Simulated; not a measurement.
I, 53 electrons, occupied as [Kr] 4d8 5s2 5p5 6p2 (not the ground configuration). All-electron calculation, Dirac Kohn-Sham, BLYP, spin-unpolarised, spherical densities, point nucleus; open shells fill j = l - 1/2 first. Program: a radial shooting solver on a logarithmic mesh with Libxc functionals.

Unscreened Slater integrals over Kohn-Sham orbitals (hartree). Large and small components are both included. Empty in this configuration: 6p3/2.

\begin{tabular}{lr}
integral & value \\ \hline
F0(6p1/2,6p1/2) & 0.14613 \\
F0(6p1/2,5p3/2) & 0.18558 \\
G2(6p1/2,5p3/2) & 0.0097851 \\
F0(6p1/2,5p1/2) & 0.18617 \\
G0(6p1/2,5p1/2) & 0.0072611 \\
F0(6p1/2,5s1/2) & 0.18804 \\
G1(6p1/2,5s1/2) & 0.011321 \\
F0(6p1/2,6p3/2) & 0.14345 \\
G2(6p1/2,6p3/2) & 0.077557 \\
F0(5p3/2,5p3/2) & 0.42771 \\
F2(5p3/2,5p3/2) & 0.23028 \\
F0(5p3/2,5p1/2) & 0.43578 \\
G2(5p3/2,5p1/2) & 0.23362 \\
F0(5p3/2,5s1/2) & 0.46086 \\
G1(5p3/2,5s1/2) & 0.30362 \\
F0(5p3/2,6p3/2) & 0.17946 \\
F2(5p3/2,6p3/2) & 0.038405 \\
G0(5p3/2,6p3/2) & 0.0070568 \\
G2(5p3/2,6p3/2) & 0.0094116 \\
F0(5p1/2,5p1/2) & 0.44448 \\
F0(5p1/2,5s1/2) & 0.47162 \\
G1(5p1/2,5s1/2) & 0.31966 \\
F0(5p1/2,6p3/2) & 0.18002 \\
G2(5p1/2,6p3/2) & 0.0094670 \\
F0(5s1/2,5s1/2) & 0.50568 \\
F0(5s1/2,6p3/2) & 0.18177 \\
G1(5s1/2,6p3/2) & 0.011698 \\
F0(6p3/2,6p3/2) & 0.14097 \\
F2(6p3/2,6p3/2) & 0.076538 \\
\end{tabular}

Run time: the run behind this took 0.14 s (wall time) on one thread of Arm Neoverse V2. The host was shared with other jobs, which can slow a run.
